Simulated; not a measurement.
Relaxation of a periodic cell of 13 atoms, Ta4S8O (surface 2H-TaS2 monolayer, adsorbate O), to a largest force component of 0.03 eV/Å in at most 60 steps.

The calculation used an electronic-structure code, DFT PBE, scalar-relativistic, plane waves, PAW. Settings: cutoff 420 eV, k mesh 4x4x1, gaussian smearing 0.05 eV, no spin polarisation.

```xyz
13
Lattice="6.6800 0.0000 0.0000 -3.3400 5.7851 0.0000 0.0000 0.0000 16.1500" Properties=species:S:1:pos:R:3
Ta 0.000 0.000 2.575
S 1.670 0.964 4.150
S 1.670 0.964 1.000
Ta -1.670 2.893 2.575
S 0.000 3.857 4.150
S 0.000 3.857 1.000
Ta 3.340 0.000 2.575
S 5.010 0.964 4.150
S 5.010 0.964 1.000
Ta 1.670 2.893 2.575
S 3.340 3.857 4.150
S 3.340 3.857 1.000
O 0.229 3.758 5.880
```

Question: Where does it end, and by what steps?

Answer: The forces met the threshold. Limits of this set-up: coarse k mesh, slab without dipole correction, a typed lattice constant that wasn't relaxed here. After 6 steps the energy has fallen by 1.303 eV; O13 moved furthest, 0.42 Å.

| step | energy less start (eV) | largest force component (eV/Å) | accepted |
| --- | --- | --- | --- |
| 0 | 0.0000 | 5.021 | yes |
| 1 | -0.8272 | 4.364 | yes |
| 2 | -1.1275 | 1.509 | yes |
| 3 | -1.2747 | 0.476 | yes |
| 4 | -1.2815 | 0.414 | yes |
| 5 | -1.3031 | 0.082 | yes |
| 6 | -1.3035 | 0.015 | yes |

```xyz
13
Lattice="6.6800 0.0000 0.0000 -3.3400 5.7851 0.0000 0.0000 0.0000 16.1500" Properties=species:S:1:pos:R:3
Ta 0.017 -0.008 2.597
S 1.673 0.948 4.192
S 1.668 0.945 1.009
Ta -1.758 2.824 2.602
S 0.018 3.849 4.034
S 0.018 3.849 1.210
Ta 3.358 0.114 2.602
S 5.042 0.948 4.192
S 5.047 0.945 1.009
Ta 1.793 2.824 2.602
S 3.358 3.866 4.192
S 3.357 3.872 1.008
O 0.019 3.849 5.531
```

Whether the end is a true minimum wasn't checked by a vibrational analysis.

Time of the run: 12 s on 4 threads of AMD EPYC 9R45 96-Core Processor (Zen 5), on a shared host, peak memory 1.3 GiB.
